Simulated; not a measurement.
Ba2+, 54 electrons, occupied as [Kr] 4d10 5s1 5p6 5d1 (not the ground configuration). All-electron calculation, scalar-relativistic Kohn-Sham, PBE, spin-unpolarised, spherical densities, finite nucleus; Fermi nuclear charge, rms radius 4.8378 fm. Program: a radial shooting solver on a logarithmic mesh with Libxc functionals.

Normalised radial functions P(r) = r R(r), r in bohr:

| r | 4p | 4d | 5s |
|---|---|---|---|
| 0.001214 | 0.0022 | 0.0000 | 0.0369 |
| 0.001632 | 0.0037 | 0.0000 | 0.0471 |
| 0.002211 | 0.0063 | 0.0000 | 0.0600 |
| 0.002997 | 0.0106 | 0.0001 | 0.0753 |
| 0.004062 | 0.0180 | 0.0002 | 0.0929 |
| 0.005461 | 0.0299 | 0.0005 | 0.1111 |
| 0.007401 | 0.0499 | 0.0011 | 0.1285 |
| 0.01003 | 0.0821 | 0.0026 | 0.1404 |
| 0.01359 | 0.1317 | 0.0059 | 0.1398 |
| 0.01828 | 0.2020 | 0.0128 | 0.1185 |
| 0.02477 | 0.2982 | 0.0279 | 0.0665 |
| 0.03357 | 0.4092 | 0.0584 | -0.0196 |
| 0.0455 | 0.5026 | 0.1162 | -0.1267 |
| 0.06117 | 0.5154 | 0.2128 | -0.2125 |
| 0.0829 | 0.3652 | 0.3618 | -0.2163 |
| 0.1124 | 0.0020 | 0.5423 | -0.0798 |
| 0.1523 | -0.4794 | 0.6796 | 0.1630 |
| 0.2047 | -0.7751 | 0.6418 | 0.3323 |
| 0.2775 | -0.5478 | 0.2983 | 0.2174 |
| 0.376 | 0.2529 | -0.3305 | -0.1874 |
| 0.5096 | 1.1093 | -0.9699 | -0.4975 |
| 0.6852 | 1.3670 | -1.2419 | -0.2944 |
| 0.9286 | 0.9668 | -1.0339 | 0.3501 |
| 1.258 | 0.4124 | -0.5835 | 0.8680 |
| 1.706 | 0.1019 | -0.2194 | 0.8704 |
| 2.293 | 0.0137 | -0.0528 | 0.5175 |
| 3.108 | 0.0008 | -0.0066 | 0.1792 |
| 4.212 | 0.0000 | -0.0004 | 0.0338 |
| 5.708 | 0.0000 | 0.0000 | 0.0029 |
| 7.675 | 0.0000 | 0.0000 | 0.0001 |
| 10.4 | 0.0000 | 0.0000 | 0.0000 |

4p: eigenvalue -197.74 eV, 2 radial nodes at r = 0.113, 0.346 bohr, <r> = 0.715 bohr, 90 % of the charge inside 1.04 bohr. 4d: eigenvalue -106.31 eV, 1 radial node at r = 0.324 bohr, <r> = 0.798 bohr, 90 % of the charge inside 1.20 bohr. 5s: eigenvalue -48.744 eV, 4 radial nodes at r = 0.0316, 0.125, 0.331, 0.796 bohr, <r> = 1.61 bohr, 90 % of the charge inside 2.31 bohr.

Timing: the run behind this took 0.14 s of wall time on one thread (processor not recorded).
